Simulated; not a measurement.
Values are calculated unless marked as measured or tabulated.
P2+, 13 electrons, occupied as [Ne] 3s2 3p1.

Level of theory: Dirac Kohn-Sham, PBE, spin-unpolarised, spherical densities, point nucleus; open shells fill j = l - 1/2 first (a radial shooting solver on a logarithmic mesh with Libxc functionals).

Energy parts (hartree):
total: -340.84351
kinetic: 342.14386
electron-nucleus: -802.45909
Hartree: 141.86459
exchange-correlation: -22.39287

Orbitals (lengths in bohr, moments of r in powers of bohr; r(90%) holds 90 % of the orbital's charge):
orbital,occ.,eigenvalue (hartree),<r^2>,<r^4>,r(90%),<r>
1s1/2,2,-77.47399,0.01445,0.0005399,0.185,0.1036
2s1/2,2,-7.25750,0.3211,0.1888,0.815,0.5190
2p1/2,2,-5.46325,0.2925,0.1872,0.807,0.4827
2p3/2,4,-5.42943,0.2950,0.1902,0.811,0.4849
3s1/2,2,-1.24744,3.486,19.30,2.60,1.744
3p1/2,1,-0.89365,4.499,33.61,2.99,1.968
3p3/2,0,-0.89074,4.523,33.95,3.00,1.973
3d3/2,0,-0.44113,8.460,130.8,4.23,2.666
3d5/2,0,-0.44103,8.465,131.0,4.23,2.666
4s1/2,0,-0.39729,20.11,583.8,6.06,4.226

The highest occupied level is 3p1/2 at -24.317 eV. The density falls to 0.001 e/bohr^3 at r = 3.46 bohr. Summed over all electrons, <r^2> = 13.91 bohr^2, which gives a Langevin (diamagnetic) susceptibility term of -11 x 10^-6 cm^3/mol.

Cost: the calculation behind this took 0.08 s (wall time) on one thread (processor not recorded).
